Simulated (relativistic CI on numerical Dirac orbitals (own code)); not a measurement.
## Sensitivity of the levels of Pu⁶²⁺ to α

Computed by Dirac-Coulomb-Breit CI, KLI orbitals optimised for each configuration, derivatives by finite differences, unscaled Slater integrals, QED left out (own radial code, finite nucleus).

CI space (outside the closed core [Ar] 3d10): 4s2 4p2, 4s2 4p 4d, 4s 4p3, 4s2 4d2, 4p4, 4s2 4p 4f, 4s 4p2 4d, 4s2 4f2. Levels of other configurations are missing.

With x = (α/α₀)² − 1 an excitation energy changes as ω = ω₀ + qx; K = 2q/ω₀ is the relative enhancement. Terms are leading LS components, so labels can repeat.

Lowest level 4s2 4p2 3P_0.

| Level | ω₀ (cm⁻¹) | q (cm⁻¹) |
| --- | --- | --- |
| 4s2 4p2 3P_1 | 2774564 | 4.004e+06 |
| 4s2 4p2 1D_2 | 2823087 | 3.999e+06 |
| 4s 4p3 3P°_2 | 4046929 | 4.365e+06 |
| 4s 4p3 3D°_1 | 4222716 | 4.347e+06 |
| 4s2 4p 4d 3F°_2 | 4616840 | 4.12e+06 |
| 4s2 4p 4d 3D°_1 | 4854584 | 4.154e+06 |
| 4s2 4p 4d 3P°_2 | 5308750 | 4.741e+06 |
| 4s2 4p 4d 3F°_3 | 5318932 | 4.748e+06 |
| 4s2 4p2 3P_2 | 5635692 | 8.009e+06 |
| 4s2 4p2 1S_0 | 5741797 | 8.014e+06 |
| 4s 4p2 4d 3D_1 | 5882868 | 4.502e+06 |
| 4s 4p2 4d 3D_2 | 5930646 | 4.512e+06 |
| 4s 4p2 4d 3D_3 | 6538668 | 5.113e+06 |
| 4s 4p2 4d 3F_2 | 6639949 | 5.125e+06 |
| 4s 4p3 3D°_2 | 6767200 | 8.332e+06 |
| 4s 4p3 3D°_3 | 6880002 | 8.347e+06 |
| 4s 4p3 3P°_0 | 6946949 | 8.336e+06 |
| 4s 4p3 3P°_1 | 7049011 | 8.361e+06 |
| 4s 4p3 1D°_2 | 7062132 | 8.328e+06 |
| 4s 4p3 3S°_1 | 7082941 | 8.345e+06 |
| 4s2 4p 4f 3G_3 | 7256187 | 4.751e+06 |
| 4s2 4p 4f 3F_2 | 7328488 | 4.781e+06 |
| 4s2 4p 4f 3D_3 | 7476885 | 4.927e+06 |

At this charge energies of transitions that change n are usually good to better than 1 %, and those within a shell (Δn = 0) to a few per cent.

Q: Which transition from the lowest level has the largest |K|?

A: 4s2 4p2 3P_1 at 2774564 cm⁻¹, K = 2.89.
